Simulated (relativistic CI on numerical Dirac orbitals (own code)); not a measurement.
**Line list: Forbidden lines, No⁷⁹⁺**

Method of calculation: Dirac-Coulomb-Breit CI, KLI orbitals optimised for each configuration, model QED, unscaled Slater integrals (own radial code, finite nucleus).

CI space (outside the closed core [Ne]): 3s2 3p6 3d5, 3s2 3p5 3d6, 3s2 3p4 3d7, 3s 3p6 3d6, 3p6 3d7, 3s 3p5 3d7, 3s2 3p6 3d4 4s, 3s2 3p6 3d4 4p, 3s2 3p4 3d6 4s, 3s2 3p5 3d5 4s, 3s2 3p6 3d4 4f, 3s2 3p6 3d3 4s2, 3s 3p6 3d5 4s. Levels of other configurations are missing.

```
λ vac (nm)                    Lower                     Upper  Type   A (s⁻¹)  log gf
    3.5832   3s2 3p6 3d5 4G_7/2 [4]   3s2 3p6 3d5 4F_5/2 [22]    M1  1.07e+08   -3.91
    3.5957   3s2 3p6 3d5 6S_5/2 [2]   3s2 3p6 3d5 4P_3/2 [17]    M1  1.47e+08   -3.94
    3.6773  3s2 3p6 3d5 2H_11/2 [3]   3s2 3p6 3d5 2H_9/2 [19]    M1  7.48e+07   -3.82
    3.7512   3s2 3p6 3d5 6S_5/2 [2]   3s2 3p6 3d5 4D_7/2 [13]    M1  1.05e+08   -3.75
    3.7580   3s2 3p6 3d5 4G_7/2 [4]   3s2 3p6 3d5 2F_5/2 [18]    M1  1.33e+08   -3.77
    3.8015   3s2 3p6 3d5 2G_9/2 [6]   3s2 3p6 3d5 2H_9/2 [19]    M1  2.20e+08   -3.32
    3.8174   3s2 3p6 3d5 4D_3/2 [5]   3s2 3p6 3d5 4P_3/2 [17]    M1  3.18e+08   -3.56
    3.8275   3s2 3p6 3d5 4D_3/2 [5]   3s2 3p6 3d5 4D_1/2 [16]    M1  3.57e+08   -3.80
    3.8335   3s2 3p6 3d5 2D_5/2 [1]    3s2 3p6 3d5 4D_3/2 [5]    M1  3.44e+08   -3.52
    3.8500   3s2 3p6 3d5 2F_7/2 [8]   3s2 3p6 3d5 4F_5/2 [22]    M1  1.52e+08   -3.69
    3.8832  3s2 3p6 3d5 2H_11/2 [3]  3s2 3p6 3d5 2I_13/2 [15]    M1  5.21e+07   -3.78
    3.8904   3s2 3p6 3d5 2D_5/2 [1]    3s2 3p6 3d5 4G_7/2 [4]    M1  1.64e+08   -3.53
    3.9029  3s2 3p6 3d5 2H_11/2 [3]   3s2 3p6 3d5 4G_9/2 [14]    M1  9.49e+07   -3.66
    3.9072   3s2 3p6 3d5 6S_5/2 [2]   3s2 3p6 3d5 6S_5/2 [11]    M1  6.39e+08   -3.06
    3.9088   3s2 3p6 3d5 4G_7/2 [4]   3s2 3p6 3d5 4G_9/2 [14]    M1  1.51e+08   -3.46
    3.9332   3s2 3p6 3d5 4G_7/2 [4]   3s2 3p6 3d5 4D_7/2 [13]    M1  1.49e+08   -3.56
    3.9517  3s2 3p6 3d5 2H_11/2 [3]  3s2 3p6 3d5 4G_11/2 [12]    M1  2.41e+08   -3.17
    3.9748   3s2 3p6 3d5 2D_5/2 [7]   3s2 3p6 3d5 2F_5/2 [18]    M1  1.32e+08   -3.73
    4.0692   3s2 3p6 3d5 2G_9/2 [6]   3s2 3p6 3d5 4D_7/2 [13]    M1  9.29e+07   -3.73
    4.0865   3s2 3p6 3d5 2D_5/2 [1]    3s2 3p6 3d5 6S_5/2 [2]    M1  4.01e+08   -3.22
```

Terms are leading LS components. Brackets give the number of a level in order of energy, since labels repeat. The list gives strong lines, with weight on those to low levels, among the lowest 200 of 2800 levels, so that lines to higher ones, which can be the strongest, are missing. Levels whose partners in the same complex of configurations lie outside the list can be far off, and so can their lines. Rates are taken at the computed energies, electric ones in the length gauge.

At this charge energies of transitions that change n are usually good to better than 1 %, and those within a shell (Δn = 0) to a few per cent.

LS names give the leading component of a level, which can be under half, so a name can repeat, a term be missing and a line seem to break the LS rules.

Cost: the calculation behind this took 1.3 s of wall time on one thread (processor not recorded).
